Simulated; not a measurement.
Stepwise reaction of `CN([SiH2]F)[SiH2]F` with hydrogen chloride, as a gas-phase model of exchange steps in deposition or etching. ΔE in kJ/mol.

Program: an electronic-structure code. Geometries: PBE0-D4/def2-TZVP. ΔE: electronic, gas phase. CCSD(T)/CBS adds triple-zeta CCSD(T) − MP2 to the extrapolated MP2 energy (def2 sets, frozen cores). This one scheme is used for every species. DFT in def2-TZVPP. B3LYP here is the variant with VWN-RPA as its local correlation; programs differ in this. One conformer a species, not always the lowest.

```json
{"step": "2", "reaction": "`CN([SiH2]F)[SiH2]Cl` + HCl → `CN([SiH2]Cl)[SiH2]Cl` + H–F", "PBE-D4": "34.7", "B3LYP-D4": "43.7", "ωB97M-V": "43.1", "CCSD(T)/CBS": "40.1"}
```

**Question.** Give the row of step 1, `CN([SiH2]F)[SiH2]F` + HCl → `CN([SiH2]F)[SiH2]Cl` + H–F. (An estimate is asked.)

**Answer.** The program gave:
```csv
step,reaction,PBE-D4,B3LYP-D4,ωB97M-V,CCSD(T)/CBS
1,`CN([SiH2]F)[SiH2]F` + HCl → `CN([SiH2]F)[SiH2]Cl` + H–F,34.8,43.9,43.0,40.0
```

**Question.** By hand: ΔE of the 2 steps together at CCSD(T)/CBS.

**Answer.** (40.0) + (40.1) = 80.1 kJ/mol, or 40.0 kJ/mol a step.

In ΔE the steps differ by no more than 0.1 kJ/mol. All are uphill at CCSD(T)/CBS. PBE-D4 differs from CCSD(T)/CBS by -5.4 to -5.2 kJ/mol a step. Isolated molecules leave out the surface, adducts and barriers. Largest T1 diagnostic: 0.012.

Wall times of runs on species here (2 to 13 atoms): B97M-V/def2-TZVPP single point (2 runs), 0.45 to 0.7 s each on 2 threads; PBE0-D4/def2-TZVP relaxation (5 runs), 0.65 s to 2.9 min each on 2 threads, plus one NVIDIA H100 GPU for 3 of the runs. The processor was AMD EPYC 7R13 (where recorded). Some hosts and some GPUs were shared with other jobs. The program was a development build.
